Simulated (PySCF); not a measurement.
A PySCF script (with the pyscf-properties extension) for the NMR shieldings of `COBO[SiH2]C`, C$_{2}$H$_{9}$BO$_{2}$Si, on a GFN2-xTB geometry:

```python
import basis_set_exchange as bse
import numpy as np
from pyscf import gto, dft
from pyscf.prop import nmr

atoms = """
C    -2.763463   -0.165620    0.357649
O    -2.251447    0.695504   -0.636271
B    -0.966307    0.709619   -1.014170
O    -0.047538   -0.095082   -0.469852
Si    1.387867   -0.788062   -0.241125
C     2.578061    0.430373    0.596393
H    -3.285323    0.439942    1.101785
H    -3.473596   -0.853320   -0.107495
H    -1.966942   -0.736396    0.839026
H    -0.699049    1.480001   -1.862384
H     1.084384   -1.926281    0.635679
H     1.915858   -1.233927   -1.534853
H     2.784973    1.288033   -0.039637
H     3.527025   -0.046648    0.822525
H     2.171082    0.809853    1.530821
"""
names = dict.fromkeys(["C", "O", "B", "Si", "H"], "pcSseg-1")
basis = {el: gto.basis.parse(bse.get_basis(n, elements=[el], fmt="nwchem")) for el, n in names.items()}
mol = gto.M(atom=atoms, basis=basis, charge=0, verbose=0)
mf = dft.RKS(mol, xc="PBE0")
mf.grids.level = 2
mf.grids.alignment = dft.numint.BLKSIZE   # the property module wants whole blocks of grid points
mf.conv_tol = 1e-9
mf.kernel()

calc = nmr.RKS(mf)   # GIAO
C = mf.mo_coeff
Co = C[:, mf.mo_occ > 0]
resp = mf.gen_response(singlet=True, hermi=2)
def vind(x):   # induced exchange potential for any number of trial vectors
    d = np.einsum("pi,xij,qj->xpq", C, 2 * x.reshape(-1, C.shape[1], Co.shape[1]), Co, optimize=True)
    return np.einsum("xpq,pi,qj->xij", resp(d - d.transpose(0, 2, 1)), C, Co, optimize=True).ravel()
mo1, _ = nmr.rhf.solve_mo1(calc, with_cphf=vind)
sigma = calc.kernel(mo1)
for i, s in enumerate(sigma):   # ppm
    print("%2d %-2s %9.2f" % (i, mol.atom_pure_symbol(i), np.trace(s) / 3))
```

Q: What are the results?

A: 
```
 0 C     135.25
 1 O     213.41
 2 B      79.49
 3 O     223.71
 4 Si    374.95
 5 C     186.66
 6 H      28.01
 7 H      28.02
 8 H      27.13
 9 H      27.64
10 H      26.44
11 H      26.37
12 H      31.09
13 H      31.84
14 H      31.16
```

These numbers come from an equivalent density-fitted implementation of the same equations, which agrees with the script to about 0.01 ppm for H and up to a few tenths of a ppm for heavy atoms, so last digits may differ.

Size and cost of the density-fitted run: 154 basis functions, 33 s wall time on 1 thread of an Arm Neoverse N1, shared host; peak memory 0.72 GiB.
